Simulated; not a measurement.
Methyldiphenylsulfonium salts: binding per atom (eV) at several levels, gas phase, relaxed structures. Binding counts from free atoms in the multiplicity of their measured ground term, without zero-point energy. The structures are stationary points that may keep the symmetry of their start. Correlated methods freeze inner cores and use unrestricted references for open shells.

| species | state | geometry | PBE-D4/def2-SVP | PBE-D4/def2-TZVP | PBE0-D4/def2-SVP | PBE0-D4/def2-TZVP | MP2/def2-SVP |
| --- | --- | --- | --- | --- | --- | --- | --- |
| methyldiphenylsulfonium chloride (C13H13ClS) | singlet | r2SCAN-D4/def2-SVP | 4.96 | 4.90 | 4.86 | 4.80 | 4.62 |
| methyldiphenylsulfonium hydroxide (C13H14OS) | singlet | PBE0-D4/def2-SVP | 4.93 | 4.89 | 4.83 | 4.78 | 4.60 |
| methyldiphenylsulfonium 2,4-difluorobenzenesulfonate (C19H16F2O3S2) | singlet | PBE-D4/def2-SVP | 5.11 | 5.08 | 4.97 | 4.93 | 4.74 |
| methyldiphenylsulfonium nonaflate (C17H13F9O3S2) | singlet | r2SCAN-D4/def2-SVP | 4.93 | 4.87 | 4.76 | 4.71 | 4.55 |

Q: Estimate the column for r2SCAN-D4/def2-TZVP.

A: methyldiphenylsulfonium chloride (C13H13ClS) 4.76; methyldiphenylsulfonium hydroxide (C13H14OS) 4.74; methyldiphenylsulfonium 2,4-difluorobenzenesulfonate (C19H16F2O3S2) 4.90; methyldiphenylsulfonium nonaflate (C17H13F9O3S2) 4.70.

Run times: 51 timed runs behind this (inputs of 28 to 44 atoms) took 4.2 s to 4.2 min of wall time each (median 18 s), on 2 to 4 threads of AMD EPYC 7R13 or Arm Neoverse V2, plus one NVIDIA H100 GPU for 26 of the runs. The hosts and some GPUs were shared, and the program was a development build.
